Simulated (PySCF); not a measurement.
## Correlation energy of Ni²¹⁺ (nickel, charge +21)

[He] 2s2 2p3, high-spin 4S determinant. Computed with PySCF 2.14 in an uncontracted even-tempered set (15 s from 5.1 bohr⁻², ratio 2.5; 9 p from 6.6 bohr⁻², ratio 2.5; 5 d from 28 bohr⁻², ratio 2.7; 4 f from 42 bohr⁻², ratio 2.7), with no relativity, point nucleus. Frozen: nothing; 7 electrons correlated; the 10 highest virtual orbitals of each spin left out.

```csv
level,correlation energy (mhartree)
CCSD,-204.42
(T),-0.13
CCSD(T),-204.55
```

Diagnostics: T1 = 0.00019, D1 = 0.0006, largest double amplitude 0.010.

Cost of the coupled-cluster step: roughly 29 core-seconds, for 7 correlated electrons.
